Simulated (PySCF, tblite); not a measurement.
Isomers of C6H16N2Si. Level: GFN2-xTB in tblite, geometry and Hessian alike; calculated harmonic values, unscaled, isolated species. Against measured fundamentals such values can be off by several per cent, at times by over 20. Modes of hydrogen on silicon can be 10 to 20 % off. One conformer each.

Electronic energies: PBE0/pcSseg-1 single points on the GFN2-xTB geometries (PySCF, gas phase).

```json
{"SMILES": "C/C=N\\[Si](C)(C)N(C)C", "electronic energy, lowest = 0 (kJ/mol)": "0.0"}
{"SMILES": "C/C=N/[Si@H](C)CN(C)C", "electronic energy, lowest = 0 (kJ/mol)": "120.8"}
{"SMILES": "CN(C)C/C=N\\[SiH](C)C", "electronic energy, lowest = 0 (kJ/mol)": "95.4"}
{"SMILES": "C/N=C\\[C@@](C)(NC)[SiH2]C", "electronic energy, lowest = 0 (kJ/mol)": "198.9"}
```

Problem. How do GFN2-xTB zero-point energies change the relative energies?

Solution. 
| SMILES | ZPE (kJ/mol) | of it from modes above 1550 cm⁻¹ | electronic (kJ/mol) | with ZPE, lowest = 0 (kJ/mol) | lowest mode (cm⁻¹) | rings |
| --- | --- | --- | --- | --- | --- | --- |
| C/C=N\[Si](C)(C)N(C)C | 558.8 | 297.7 | 0.0 | 0.0 | 29 | 0 |
| CN(C)C/C=N\[SiH](C)C | 553.5 | 290.7 | 95.4 | 90.1 | 23 | 0 |
| C/C=N/[Si@H](C)CN(C)C | 554.1 | 290.7 | 120.8 | 116.0 | 22 | 0 |
| C/N=C\[C@@](C)(NC)[SiH2]C | 550.6 | 290.0 | 198.9 | 190.7 | 41 | 0 |

The zero-point energies span 8.2 kJ/mol, from `C/N=C\[C@@](C)(NC)[SiH2]C` to `C/C=N\[Si](C)(C)N(C)C`. The order is unchanged.

Problem. And how do the electronic energies of GFN2-xTB itself compare?

Solution. `C/C=N\[Si](C)(C)N(C)C` 0.0; `CN(C)C/C=N\[SiH](C)C` 47.0; `C/C=N/[Si@H](C)CN(C)C` 56.3; `C/N=C\[C@@](C)(NC)[SiH2]C` 120.3 kJ/mol, lowest = 0. Against the energies above, taken from the same isomer `C/C=N\[Si](C)(C)N(C)C`, the largest difference is 78.6 kJ/mol.

Wall-clock times with 25 atoms in the input: PBE0/pcSseg-1 NMR shielding in PySCF (4 runs), 62 to 79 s each. They ran on one thread of Arm Neoverse V1. Each time covers all that its run computed. The hosts were shared with other jobs, which can slow a run.
